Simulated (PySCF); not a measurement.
## Optical rotation: `C[Si@@H](N)[C@@H]1CCO1`, C4H11NOSi

Geometry:
| atom | x (Å) | y (Å) | z (Å) |
| --- | --- | --- | --- |
| C1 | -1.580 | 1.917 | 0.160 |
| Si2 | -1.145 | 0.119 | 0.580 |
| N3 | -1.511 | -0.829 | -0.812 |
| C4 | 0.733 | -0.111 | 0.812 |
| C5 | 1.644 | 0.084 | -0.407 |
| C6 | 1.924 | -1.411 | -0.269 |
| O7 | 1.051 | -1.527 | 0.851 |
| H8 | -1.274 | 2.595 | 0.950 |
| H9 | -2.652 | 2.029 | 0.034 |
| H10 | -1.106 | 2.246 | -0.759 |
| H11 | -1.794 | -0.283 | 1.841 |
| H12 | -2.445 | -0.814 | -1.189 |
| H13 | -1.146 | -1.768 | -0.835 |
| H14 | 1.117 | 0.371 | 1.716 |
| H15 | 2.501 | 0.735 | -0.254 |
| H16 | 1.126 | 0.364 | -1.321 |
| H17 | 1.596 | -2.034 | -1.107 |
| H18 | 2.953 | -1.677 | -0.004 |

Theory: PySCF, TDDFT wB97X-D/def2-SVPD circular dichroism and optical rotation, one conformer, gas phase. Geometry: GFN2-xTB.

The molecule is flexible and this is one conformer; a measurement averages over conformers. States above about 8.6 eV (minus the energy of the highest occupied orbital) lie near or above the ionisation threshold and depend on the basis.

Stereocentres: Si2 R, C4 R.

Q: Give the optical rotatory dispersion at 633, 589.3, 546, 436, 405, 365, 355 nm.

A: [α] in deg dm⁻¹ (g/mL)⁻¹:
```tsv
λ (nm)	origin-invariant length gauge	modified velocity gauge	length gauge (centre of mass)	isotropic polarisability (au)
633	-49.1	-52.4	-48.9	84.1
589.3	-58.1	-61.9	-57.8	84.4
546	-69.7	-74.2	-69.3	84.7
436	-123.8	-131.5	-123.3	86.2
405	-151.9	-161.1	-151.3	86.8
365	-206.6	-218.7	-205.9	88.0
355	-225.3	-238.4	-224.6	88.4
```

Q: And for the mirror image at 589.3 nm?

A: +58.1 deg dm⁻¹ (g/mL)⁻¹ (origin-invariant length gauge): the same size and the opposite sign.

Q: What is the molar rotation [Φ] = [α]·M/100 of the geometry above at 589.3 nm?

A: With M = 117.22 g/mol, -68.1 deg cm² dmol⁻¹ (origin-invariant length gauge).

The first excitation lies at 6.40 eV (194 nm) with R = -7.3 × 10⁻⁴⁰ esu² cm² (velocity form).

Run time: the PySCF run behind this (18 atoms in its input) took 2 min of wall time on one thread of Arm Neoverse V1, with a peak memory of 1.1 GiB. The host was shared, so the time is rough.
